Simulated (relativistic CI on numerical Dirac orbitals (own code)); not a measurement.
Pa⁴⁺ (5f) in a crystal field

Calculated by Dirac-Coulomb-Breit CI, separate exchange-only KLI orbitals for each configuration, model QED (radiative potential, 1s self-energy scaled to tabulated hydrogen-like ionisation energies), valence Slater integrals scaled by 0.75, one configuration in a parametric crystal field (own radial code).

Field parameters in Wybourne normalisation; cubic f-shell fields have B⁴₄ = √(5/14) B⁴₀ and B⁶₄ = −√(7/2) B⁶₀. The field is a parameter set, without covalency.

S is read from ⟨S²⟩ = S(S + 1).

Powder χT (cm³ K mol⁻¹) by Van Vleck's formula, with temperature-independent terms:

| Field | 2 K | 5 K | 10 K | 20 K | 50 K | 100 K | 200 K | 300 K |
| --- | --- | --- | --- | --- | --- | --- | --- | --- |
| D3d, B20 = -2480, B40 = -1870, B43 = -5730, B60 = 1060, B63 = -2520, B66 = 780 cm⁻¹ | 0.238 | 0.24 | 0.242 | 0.247 | 0.262 | 0.286 | 0.335 | 0.383 |
| D3h, B20 = -870, B40 = 920, B60 = -1100, B66 = 1490 cm⁻¹ | 0.216 | 0.241 | 0.284 | 0.367 | 0.548 | 0.662 | 0.736 | 0.765 |
| D3h, B20 = 110, B40 = -1070, B60 = -2970, B66 = 130 cm⁻¹ | 0.383 | 0.388 | 0.397 | 0.415 | 0.482 | 0.583 | 0.693 | 0.738 |
| D4h, B20 = -2060, B40 = 7250, B44 = 4870, B60 = -1080, B64 = 1740 cm⁻¹ | 0.0483 | 0.0496 | 0.0517 | 0.056 | 0.069 | 0.0905 | 0.134 | 0.177 |
| Oh, B40 = 8330, B60 = 2830 cm⁻¹ | 0.199 | 0.201 | 0.203 | 0.207 | 0.219 | 0.239 | 0.279 | 0.32 |
| Oh, B40 = -9910, B60 = -950 cm⁻¹ | 0.376 | 0.376 | 0.378 | 0.38 | 0.386 | 0.397 | 0.419 | 0.441 |

(1) For D3h, B20 = -870, B40 = 920, B60 = -1100, B66 = 1490 cm⁻¹: what effective moment follows at 300 K?

Results:

(1) μ_eff = √(8χT) = 2.47 μB. The LS value g√(J(J + 1)) of the free ion's 2F°_5/2 level is 2.54 μB.
